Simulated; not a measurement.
A trace of molecular dynamics of C2H6OSSi (11 atoms, charge 0, multiplicity 1).

Level of theory: RKS B3LYP/def2-SVP.

```json
{"ensemble": "NVE (velocity Verlet)", "starting velocities drawn for": "100 K", "seed": "6104"}
```

| time (fs) | T (K) | potential energy less start (eV) | conserved less start (meV/atom) |
| --- | --- | --- | --- |
| 0.0 | 100 | 0.000 | 0.00 |
| 4.0 | 55 | 0.053 | 0.03 |
| 8.0 | 37 | 0.073 | 0.04 |
| 12.0 | 50 | 0.059 | 0.06 |
| 16.0 | 144 | -0.051 | 0.07 |
| 20.0 | 448 | -0.404 | 0.08 |
| 24.0 | 1203 | -1.283 | 0.00 |
| 28.0 | 1944 | -2.147 | -0.20 |
| 32.0 | 1621 | -1.771 | -0.11 |
| 36.0 | 905 | -0.936 | 0.02 |
| 40.0 | 683 | -0.678 | 0.02 |
| 44.0 | 879 | -0.906 | 0.01 |
| 48.0 | 1208 | -1.289 | -0.08 |
| 52.0 | 1308 | -1.407 | -0.08 |
| 56.0 | 1324 | -1.424 | -0.02 |
| 60.0 | 1438 | -1.559 | -0.20 |
| 64.0 | 917 | -0.949 | 0.07 |
| 68.0 | 1004 | -1.053 | -0.06 |
| 72.0 | 1045 | -1.100 | -0.01 |
| 76.0 | 941 | -0.978 | 0.01 |
| 80.0 | 947 | -0.985 | 0.05 |
| 84.0 | 1273 | -1.365 | -0.05 |
| 88.0 | 1443 | -1.563 | -0.07 |
| 92.0 | 1280 | -1.373 | -0.05 |
| 96.0 | 1208 | -1.289 | -0.03 |
| 100.0 | 1275 | -1.368 | -0.11 |

**Question.** Is this trajectory sound?

**Answer.** The conserved energy stayed within 0.2 meV per atom of its start (net change -0.11 meV per atom), so the integration is sound. The system heated up, since it started high on the potential surface and ran downhill. A run of 0.1 ps of so small a system gives no equilibrium averages. The orbitals stay closed-shell, which can raise the energy where a bond breaks towards radicals; this wasn't checked here. The time step was 0.5 fs.

Run time: 8.1 min on 2 threads of Arm Neoverse V2 (shared host), peak memory 0.24 GiB.
